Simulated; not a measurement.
Computed with an electronic-structure code on PBE0-D4/def2-TZVP structures; ΔE is electronic, products minus reactants. CBS: MP2 limit from def2 TZ/QZ plus the TZ coupled-cluster correction, frozen cores. This one scheme is used for every species. DFT in def2-TZVPP. B3LYP here is the variant with VWN-RPA as its local correlation; programs differ in this. def2 core potentials past Kr. For In outer-core shells are correlated without core-valence functions, which leaves a few kJ/mol of doubt a bond.

Consider the ligand exchange at the In–C bond: `[InH2][CH]1C[SiH2]1` + NH₃ → `[NH2][InH2]` + `C1C[SiH2]1`.

`[InH2][CH]1C[SiH2]1`:

Cartesian coordinates in Å:
```
In 1.158 -0.679 -1.567
C 0.507 0.449 0.109
C -0.068 -0.182 1.393
Si -1.341 0.587 0.310
H 0.723 -2.350 -1.626
H 1.999 0.108 -2.849
H 1.027 1.393 0.253
H 0.181 0.319 2.324
H -0.023 -1.264 1.478
H -1.935 1.887 0.685
H -2.227 -0.270 -0.510
```

NH₃:

```xyz
4

N    -0.198    0.198    0.032
H     0.734    0.580    0.138
H    -0.295   -0.544    0.714
H    -0.240   -0.233   -0.883
```

`[NH2][InH2]`:

Cartesian coordinates in Å:
```
N 0.955 0.250 0.374
In -0.860 -0.226 -0.338
H 1.671 -0.421 0.596
H 1.263 1.190 0.559
H -1.895 1.107 -0.630
H -1.134 -1.901 -0.560
```

`C1C[SiH2]1`:

```xyz
9

C     0.695    0.643   -0.175
C     0.393   -0.683    0.553
Si   -1.041    0.038   -0.362
H     1.370    0.583   -1.022
H     0.889    1.504    0.455
H     0.879   -1.569    0.160
H     0.400   -0.648    1.638
H    -2.124    0.701    0.395
H    -1.462   -0.570   -1.641
```

CCSD(T)/CBS gives -4.3 kcal/mol.

(1) Another level gave -4.8 kcal/mol. Which?
A. B3LYP-D4/def2-TZVPP
B. PBE-D4/def2-TZVPP
C. B3LYP/def2-TZVPP
D. MP2/def2-TZVPP

Largest T1 diagnostic among the species: 0.016.

Answers

(1) B. PBE-D4 -4.8, B3LYP-D4 -6.0, MP2/def2-TZVPP -3.0, B3LYP -7.7 kcal/mol.

In def2-TZVPP, CCSD(T) changes the Hartree–Fock value by +3.9 kcal/mol (the triples alone add +0.6 kcal/mol) and MP2 changes it by +5.1 kcal/mol. The D4 term adds +1.7 kcal/mol with B3LYP and +0.9 kcal/mol with PBE0; it sums over pairs of atoms, weighted by their polarisabilities, and B3LYP, whose exchange is more repulsive, gets the larger term.

CCSD(T)/CBS has its own doubt, a few kJ/mol and more with outer-core shells, so smaller differences from it don't rank the levels.

Wall times of runs on species here (4 to 11 atoms): PBE0-D4/def2-TZVPP single point (4 runs), 0.46 to 6 s each on 2 to 4 threads; PBE-D4/def2-TZVPP single point (4 runs), 1.1 to 4.9 s each on 2 to 4 threads; B3LYP-D4/def2-TZVPP single point (4 runs), 0.83 to 9.5 s each on 2 to 4 threads; PBE0-D4/def2-TZVP relaxation (4 runs), 2.4 to 60 s each on 2 to 4 threads; CCSD(T)/def2-TZVPP single point (4 runs), 1.6 s to 4.7 min each on 2 to 4 threads; PBE0-D4/def2-TZVP vibrational analysis (3 runs), 7.5 s to 1.8 min each on 2 threads. They ran on various AMD EPYC, Arm Neoverse and Intel Xeon processors (where recorded). Some hosts were shared, and the program was a development build.
